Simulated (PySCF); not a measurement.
Several orderings of computed values.

Each SMILES stands for a single optimised conformer of the isolated species, non-relativistic unless stated. Electronic properties by PySCF.

The conformers computed, where there is a choice (atom-mapped SMILES and torsion angles):
- `[H]/[N:1]=[CH:2]\[CH:3]=[CH:4]\[SiH2:5][SiH3:6]`: N1–C2–C3–C4 178°, C3–C4–Si5–Si6 -104°
- `[F:1][Si@@H:2]1[CH2:3][CH2:4][C@@H:5]1[CH2:6][SiH3:7]`: C4–C5–C6–Si7 180°
- `[CH3:1][CH2:2][Si@H:3]([Cl:4])[S:5][CH3:6]`: C1–C2–Si3–Cl4 -63°, C2–Si3–S5–C6 169°
- `[F:1][CH2:2]/[CH:3]=[CH:4]/[SiH2:5][CH2:6][SiH3:7]`: F1–C2–C3–C4 0°, C3–C4–Si5–C6 20°, C4–Si5–C6–Si7 65°
- `[CH:1]#[C:2][SiH2:3][CH2:4][Si@@H:5]([F:6])[NH:7][CH3:8]`: C2–Si3–C4–Si5 -54°, Si3–C4–Si5–F6 78°, C4–Si5–N7–C8 -170°
- `[CH3:1][C:2]([CH3:3])([CH2:4][SH:5])[Si@@H:6]([F:7])[S:8][SiH3:9]`: C1–C2–C4–S5 -59°, C1–C2–Si6–F7 -177°, C2–Si6–S8–Si9 -170°, H–S5–C4–C2 79°
- `[CH2:1]=[N:2][CH:3]1[SiH2:4][CH2:5][SiH2:6]1`: C1–N2–C3–Si4 -130°
- `[CH3:1][NH:2][CH2:3][SiH2:4][NH:5][SiH2:6][F:7]`: C1–N2–C3–Si4 -69°, N2–C3–Si4–N5 -162°, C3–Si4–N5–Si6 -173°, Si4–N5–Si6–F7 -177°

The conformers of `COC(=O)[Si@@H]1NC[Si@H](O)N1` aren't listed.

**Question.** Rank by lowest triplet excitation (Tamm–Dancoff), lowest first (TDA CAM-B3LYP/def2-SVPD at GFN2-xTB geometries).
A. `FC/C=C/[SiH2]C[SiH3]`
B. `F[Si@@H]1CC[C@@H]1C[SiH3]`
C. `[H]/N=C\C=C\[SiH2][SiH3]`
D. `CC[Si@H](Cl)SC`

**Answer.** C (3.42 eV), A (4.30 eV), D (5.21 eV), B (6.49 eV).

**Question.** Rank by smallest rotational constant, lowest first (GFN2-xTB).
A. `C=NC1[SiH2]C[SiH2]1`
B. `C(NC)[SiH2]N[SiH2]F`
C. `CC(C)(CS)[Si@@H](F)S[SiH3]`
D. `[H]/N=C\C=C\[SiH2][SiH3]`
E. `C#C[SiH2]C[Si@@H](F)NC`

**Answer.** C (0.392 GHz), B (0.536 GHz), E (0.599 GHz), D (0.716 GHz), A (1.323 GHz).

**Question.** Rank by HOMO–LUMO gap, lowest first (PBE0/pcSseg-1 at GFN2-xTB geometries).
A. `C=NC1[SiH2]C[SiH2]1`
B. `COC(=O)[Si@@H]1NC[Si@H](O)N1`
C. `C#C[SiH2]C[Si@@H](F)NC`
D. `CC(C)(CS)[Si@@H](F)S[SiH3]`

**Answer.** B (6.09 eV), D (6.73 eV), A (6.84 eV), C (7.03 eV).

Wall-clock times: TDDFT CAM-B3LYP/def2-SVPD (4 runs, 15 to 18 atoms), 41 s to 2 min each; TDDFT PBE0/def2-SVPD (18 atoms), 84 s; PBE0/pcSseg-1 NMR shielding (4 runs, 15 to 22 atoms), 23 s to 2.4 min each. They ran on one thread of various Arm Neoverse and Intel Xeon processors. This isn't a like-for-like benchmark. The hosts were shared, so the times are rough.
